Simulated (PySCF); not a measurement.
**[Ra(NH3)]2+ at several levels of theory**

Computed with PySCF 2.14.0 (density fitting, no spin-orbit coupling) at the geometry relaxed with TPSS:

```xyz
5
[Ra(NH3)]2+ (singlet)
Ra    0.0000    0.0000   -0.2096
N     0.0000    0.0000    2.6482
H     0.9349    0.0000    3.0928
H    -0.4675    0.8096    3.0928
H    -0.4674   -0.8096    3.0928
```

```csv
level,basis,state,HOMO (eV),gap (eV),charge on Ra1 (e),dipole about the centre of mass (D),largest force component (eV/Å)
TPSS,"Ra CRENBL with ECP78, N def2-SVP, H def2-SVP",singlet,-16.98,6.13,1.80,2.74,0.02
PBE0,the same,singlet,-18.40,7.99,1.81,2.69,0.27
TPSS,"Ra CRENBL with ECP78, N def2-TZVP, H def2-TZVP",singlet,-17.07,6.22,1.87,2.71,0.54
TPSS,"Ra cc-pVDZ-X2C, N x2c-SVPall, H x2c-SVPall",singlet,-17.04,5.90,1.75,2.62,0.10
```

Charges are Mulliken's, which hang on the basis. The relaxation used the grid (50, 194), these runs (75, 302) or, all-electron (x2c bases, spin-free X2C Hamiltonian), (99, 590).

**Question.** A further run in the first row's basis gives HOMO (eV) -20.86, gap (eV) 12.38, charge on Ra1 (e) 1.83, dipole about the centre of mass (D) 2.53, largest force component (eV/Å) 0.34. Which level was it?
A. wB97X
B. BP86
C. r2SCAN

**Answer.** A. The others give HOMO -16.98 eV (BP86); -17.15 eV (r2SCAN).

In the first row's basis the gap widens with exact exchange: 5.9 to 7.0 eV for BP86, TPSS, r2SCAN (none); 8.0 eV for PBE0 (a fixed share); 12.4 eV for wB97X (rising or full at long range).

No frequency check is given that shows the relaxed geometry to be a minimum.

Cost: 7 timed runs behind this (inputs of 5 atoms) took 1.6 to 19 s of wall time each (median 2.4 s), on 2 threads of Arm Neoverse V1. The hosts were shared with other jobs.
